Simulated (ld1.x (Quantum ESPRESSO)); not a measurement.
**polonium TM: all-electron and pseudo phase curves**

polonium (Po), norm-conserving Troullier–Martins (Kleinman–Bylander form), made with ld1.x (Quantum ESPRESSO) 7.5 (PBE, scalar-relativistic). Core [Xe] 4f14, reference 5d10 6s2 6p2 (charge +2). Waves: 6s (bound): rc 1.65 bohr; 5d (bound): rc 1.50 bohr; 6p (bound): rc 1.65 bohr. Local part: the p channel. Core correction: none.

The phase is arctan(r·u′/u) with u = r·R(r), unwrapped; energies in Ry, scanned from -6 to 5 Ry. A pole is an energy at which the radial function vanishes at the test radius. The pseudo phase is shifted by a multiple of π to meet the all-electron one at the reference energy, and phase errors are pseudo minus all-electron; the curves can meet again beyond the range given. Levels narrower than the energy grid can be missing from the lists of poles.

Q: For each channel, where are the poles, and over which energies does the pseudopotential scatter like the atom?

A:

```json
{"channel": "s", "radius (bohr)": "1.80", "reference energy (Ry)": "-2.50", "poles, all-electron": "3.62", "poles, pseudo": "3.35", "unbroken range about the reference energy with phases within 0.05 rad": "the whole range", "phase error 1 Ry above the reference energy (rad)": "-0.002"}
{"channel": "p", "radius (bohr)": "1.80", "reference energy (Ry)": "-1.55", "poles, all-electron": "none", "poles, pseudo": "0.54", "unbroken range about the reference energy with phases within 0.05 rad": "below -0.9", "phase error 1 Ry above the reference energy (rad)": "-0.188"}
{"channel": "d", "radius (bohr)": "1.80", "reference energy (Ry)": "-3.78", "poles, all-electron": "-2.81", "poles, pseudo": "-2.73", "unbroken range about the reference energy with phases within 0.05 rad": "-4.4 to -0.5", "phase error 1 Ry above the reference energy (rad)": "+0.012"}
```

Note: ghost state, extra bound levels that the all-electron valence spectrum of the same l lacks: s at -226.0 eV. A true bound ghost makes a file unfit for plane-wave use.

Phases in the d channel:

| E (Ry) | all-electron | pseudo |
| --- | --- | --- |
| -6.00 | 1.183 | 1.203 |
| -5.74 | 1.144 | 1.167 |
| -5.48 | 1.091 | 1.117 |
| -5.22 | 1.012 | 1.043 |
| -4.96 | 0.884 | 0.922 |
| -4.70 | 0.648 | 0.698 |
| -4.44 | 0.176 | 0.231 |
| -4.18 | -0.531 | -0.508 |
| -3.92 | -1.030 | -1.029 |
| -3.66 | -1.280 | -1.280 |
| -3.40 | -1.416 | -1.412 |
| -3.14 | -1.500 | -1.492 |
| -2.88 | -1.557 | -1.546 |
| -2.62 | -1.600 | -1.586 |
| -2.36 | -1.633 | -1.616 |
| -2.10 | -1.661 | -1.640 |
| -1.84 | -1.685 | -1.661 |
| -1.58 | -1.707 | -1.678 |
| -1.32 | -1.727 | -1.694 |
| -1.06 | -1.746 | -1.708 |
| -0.80 | -1.764 | -1.722 |
| -0.54 | -1.782 | -1.735 |
| -0.28 | -1.801 | -1.747 |
| -0.02 | -1.821 | -1.759 |
| 0.24 | -1.841 | -1.771 |
| 0.50 | -1.863 | -1.782 |
| 0.76 | -1.888 | -1.795 |
| 1.02 | -1.915 | -1.807 |
| 1.28 | -1.945 | -1.820 |
| 1.54 | -1.980 | -1.833 |
| 1.80 | -2.021 | -1.848 |
| 2.06 | -2.069 | -1.863 |
| 2.32 | -2.128 | -1.879 |
| 2.58 | -2.200 | -1.896 |
| 2.84 | -2.291 | -1.915 |
| 3.10 | -2.406 | -1.936 |
| 3.36 | -2.555 | -1.960 |
| 3.62 | -2.744 | -1.985 |
| 3.88 | -2.973 | -2.014 |
| 4.14 | -3.229 | -2.047 |
| 4.40 | -3.482 | -2.085 |
| 4.66 | -3.703 | -2.128 |
| 4.92 | -3.883 | -2.179 |

The phases are scanned on a grid, which can step over a narrow ghost, so a range of agreement may be shorter than given.

Timing: the calculation behind this needed 3 s of wall time on one thread (processor not recorded).
